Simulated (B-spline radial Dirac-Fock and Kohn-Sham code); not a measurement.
# Kohn-Sham estimates against Dirac-Fock for the levels of Pu⁺

System: Pu⁺, [Rn] 5f6 7p1 (not the ground configuration).

The density-functional columns are spherical, spin-unpolarised Dirac-Kohn-Sham results without Breit or QED terms: −ε is minus the orbital energy of the initial state and ΔSCF the difference of two total energies. The reference in the last column comes from ΔSCF Dirac-Fock with Breit, self-energy and vacuum polarisation, finite nucleus, configuration average. All numbers are from a radial finite-basis atomic code, in eV; a selection of levels is shown. The Kohn-Sham columns are given as differences from the reference. For the 1s level of heavy atoms much of the gap between ΔSCF and the reference is the Breit and QED part, -794.1 eV here; for other levels the error of the functional can be larger.

```csv
level,PBE −ε − DF,PBE ΔSCF − DF,Dirac-Fock
K,+84.3,+884.1,121792.2
L1,-169.0,-16.9,23124.2
L2,-98.9,+102.3,22277.4
L3,-149.3,+3.9,18067.0
M1,-112.4,-67.6,5951.6
M2,-89.0,-39.9,5568.4
M3,-92.3,-51.0,4584.5
M4,-68.0,-17.4,3984.7
M5,-71.3,-23.2,3790.0
N1,-66.8,-47.6,1577.3
N2,-56.8,-37.5,1402.9
N3,-55.4,-38.2,1141.3
N4,-41.1,-23.6,863.8
N5,-40.9,-24.0,816.0
N6,-20.0,-2.3,449.0
N7,-20.4,-2.9,436.8
O1,-25.5,-16.2,368.0
O2,-19.9,-10.9,297.3
O3,-20.5,-12.3,234.8
O4,-9.9,-2.3,128.5
O5,-9.9,-2.5,119.1
"O6,7",-2.8,+3.0,12.13
P1,-7.9,-2.2,64.12
P2,-4.3,+1.1,41.80
P3,-3.9,+1.1,31.46
"Q2,3",-1.4,+0.6,7.34
```

Values without a named source are computed, but for edge energies of neutral atoms, which are taken from tables.
